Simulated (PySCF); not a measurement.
## Spin–spin couplings to the heavy atom in SMILES NC(=O)CCBr, C₃H₆BrNO

Geometry:
```
atom   x (Å)   y (Å)   z (Å)
  N1   1.859   0.745   0.035
  C2   0.930  -0.146   0.458
  O3   1.039  -0.783   1.484
  C4  -0.257  -0.348  -0.474
  C5  -1.554  -0.411   0.297
 Br6  -2.078   1.346   0.952
  H7   1.685   1.366  -0.742
  H8   2.643   0.938   0.646
  H9  -0.104  -1.326  -0.964
 H10  -0.305   0.411  -1.270
 H11  -2.388  -0.769  -0.318
 H12  -1.432  -1.047   1.182
```

[PySCF integrals, density fitting: indirect couplings; PBE0/pcJ-1 (dyall-v2z on Br), no solvent, Gaussian nuclear model, structure from PBE0-D3(BJ)/def2-SVP]

Non-relativistic values:
```tsv
coupling	atoms	J (Hz)
1J(79Br,13C)	Br6 – C5	-69.1
2J(79Br,13C)	Br6 – C4	5.6
2J(79Br,1H)	Br6 – H11/H12	21.2
3J(79Br,13C)	Br6 – C2	0.8
3J(79Br,1H)	Br6 – H9/H10	14.8
```

**Question.** What do two-component X2C with spin–orbit coupling give?

**Answer.** 
```
    coupling          atoms  with spin–orbit (Hz)
1J(79Br,13C)       Br6 – C5                 -72.6
2J(79Br,13C)       Br6 – C4                   4.7
 2J(79Br,1H)  Br6 – H11/H12                  22.0
3J(79Br,13C)       Br6 – C2                   0.8
 3J(79Br,1H)   Br6 – H9/H10                  15.3
```

The largest listed coupling, 1J(79Br,13C), ends at 1.05 times its non-relativistic value. Equivalent partners are averaged, as under fast rotation. In the static structure 3J(79Br,1H) spreads over 22.0, 8.6 Hz. Couplings to strongly quadrupolar nuclei (79Br) are seldom resolved in solution.

Run times: of two timed runs behind this (inputs of 12 atoms), the shorter took 92 s of wall time and the longer 2.2 min, on one thread of Intel Xeon Platinum 8488C. The hosts were shared with other jobs, which can slow a run.
